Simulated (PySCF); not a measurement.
An unknown shows these calculated signals:

1H NMR (500 MHz, computed): δ 7.68 (m, 1H), 7.35 (d, 1H), 6.97 (m, 1H), 5.43 (s, 1H), 4.95 (s, 2H).

13C{1H} NMR (computed): δ 168.4 (CH), 167.5 (C), 149.0 (CH), 145.6 (CH), 124.5 (C), 121.4 (C), 108.2 (CH).

[PySCF: σ from GIAO-PBE0/pcSseg-1; GFN2-xTB structure; no solvent model; relativity neglected; rapidly exchanging positions averaged; single conformer]

References, each an isolated molecule treated in the same way: 1H (σref 31.72), 13C (σref 186.93) vs TMS.

Problem. Which of these does the molecule contain: a heteroaromatic ring, a Si–H bond, an N-methyl group, a three-membered ring, a nitrile, a non-aromatic C=C double bond?

Solution. 
- A heteroaromatic ring: no.
- A Si–H bond: yes (δH 4.95 (s)).
- An N-methyl group: no.
- A three-membered ring: no.
- A nitrile: yes (δC 121.4).
- A non-aromatic C=C double bond: yes.

The data belong to SMILES F/C=C1C=C/C(=C\C#N)[SiH2]/1, C7H6FNSi; they needn't prove each group on their own.

Carbon signals by region: 2 in the far downfield region (above 160 ppm), 5 in the sp2 and nitrile region (100–160 ppm). Above 160 ppm: 168.4, alkene CH, 167.5, fully substituted alkene carbon.

Splittings by 19F in the carbon and heteronuclear signals aren't shown, as no couplings were computed. Shifts are as computed. Against solution values, carbons near 30 ppm lie about +3 ppm off and those near 130 ppm about +5 ppm. Of 1309 compounds with measured shifts, 239 miss one by over three times the rms of a fit or turn the order of signals round; such compounds aren't used in these exercises. No couplings were computed; multiplicities are counted from neighbouring protons, with m where these are inequivalent, close in shift, in a saturated or five-membered ring or joined by F or P, and br s for small geminal =CH2 splittings.

Run time: the PBE0/pcSseg-1 NMR shielding run behind this (16 atoms in its input) took 94 s of wall time on one thread of Arm Neoverse N1, with a peak memory of 0.92 GiB. The host was shared with other jobs.
